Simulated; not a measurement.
Reactions of C₂H₇BO₂, SMILES `COB(C)O`.

Computed with an electronic-structure code on PBE0-D4/def2-TZVP structures; ΔE is electronic, products minus reactants. CCSD(T)/CBS is the MP2 limit (def2-TZVPP, def2-QZVPP) plus CCSD(T) − MP2 in def2-TZVPP, frozen cores. This one scheme is used for every species. def2 core potentials past Kr. For Ge, I, Sn outer-core shells are correlated without core-valence functions, which leaves a few kJ/mol of doubt a bond. Scalar relativity is left out up to krypton. Each species was taken in one conformer, which may not be the lowest.

```
                                                                reaction  MP2/CBS(def2) (kJ/mol)  CCSD(T)/CBS(def2) (kJ/mol)
                                      `COB(C)O` + NH₃ → `CB(N)O` + CH₃OH                      29                          30
                       `COB(C)O` + `OCS[SiH3]` → `CB(O)SCO` + `CO[SiH3]`                      27                          31
`COB(C)O` + `[NH2][GeH]([OH])[SH]` → `COB(O)S` + `[CH3][GeH]([NH2])[OH]`                       1                           3
                       `COB(C)O` + `CO[SiH2]N` → `CN[SiH2]OC` + `CB(O)O`                      -5                          -3
         `COB(C)O` + `O[SiH](O)[AlH2]` → `CO[B](C)[AlH2]` + `O[SiH](O)O`                      25                          27
                       `COB(C)O` + `C[SiH2]CF` → `CB(C)O` + `CO[SiH2]CF`                      38                          39
            `COB(C)O` + `C[NH][SnH2][OH]` → `C[N](C)[SnH2][OH]` + `COBO`                      74                          74
                         `COB(C)O` + `CC(C)C#N` → `COB(O)C(C)C` + `CC#N`                      20                          19
                                `COB(C)O` + SiH₄ → `CB(O)[SiH3]` + CH₃OH                     165                         160
                         `COB(C)O` + `N[SiH2]I` → `CB(O)[SiH2]I` + `CON`                     450                         430
```

Largest T1 diagnostic: 0.013, for `CB(O)[SiH3]`.

Wall-clock times of runs on species here (4 to 18 atoms): PBE0-D4/def2-TZVPP single point (30 runs), 0.45 to 6 s each on 2 to 4 threads, plus one NVIDIA H100 GPU for 4 of the runs; PBE0-D4/def2-TZVP vibrational analysis (20 runs), 7.5 s to 3.3 min each on 2 to 4 threads. They ran on various AMD EPYC, Arm Neoverse and Intel Xeon processors (where recorded). Some hosts and some GPUs were shared, and the program was a development build.
